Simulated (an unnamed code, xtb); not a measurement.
**C3H6ClFSi: 3 structures ranked**

3 gas-phase structures of C3H6ClFSi, from a drawn sample of its isomers (lower ones may exist). Each was relaxed with GFN2-xTB; where two conformers were screened, the lower at r2SCAN-D4/def2-SVP is listed:

A. `C/C(=C/Cl)[SiH2]F`, a singlet
B. `F[Si]1(Cl)CCC1`, a singlet
C. `C=C(Cl)C[SiH2]F`, a singlet

Make a reasoned guess at their ranking by r2SCAN-D4/def2-SVP single-point energy.

Calculated order at r2SCAN-D4/def2-SVP: B (0.000), A (1.878), C (1.921) eV.

Energies above the lowest of each column, in eV; the last columns are at PBE-D3(BJ)/def2-SVP geometries:

| structure | GFN2-xTB | HF/STO-3G | r2SCAN-D4/def2-SVP | PBE-D3(BJ)/def2-SVP | CCSD(T)/def2-SVP + ΔMP2/def2-TZVPP |
| --- | --- | --- | --- | --- | --- |
| B | 0.000 | 0.000 | 0.000 | 0.000 | 0.000 |
| A | 0.770 | 2.787 | 1.878 | 1.920 | 1.892 |
| C | 0.786 | 2.867 | 1.921 | 1.947 | 1.874 |

Every level run on B puts it lowest or level with the lowest. CCSD(T)/def2-SVP + ΔMP2/def2-TZVPP orders those it was run on as B (0.000), C (1.874), A (1.892) eV. Less than 1 kcal/mol parts C and A, so the order within that pair means little. Flexible structures stand in one conformer each, not always the lowest. The ΔMP2 step shifts differences by up to 0.157 eV, which makes them less sure. ΔMP2 is the change of the MP2 energy from the smaller to the larger basis.

Programs: unnamed code, xtb 6.7.1.

Wall time of the runs with 12 atoms in the input: unnamed code (15 runs), 0.45 to 40 s each. They ran on 2 threads of Intel Xeon at 2.7 GHz. The times give a sense of scale. The hosts were shared, so the times are rough. The unnamed code was a development build.
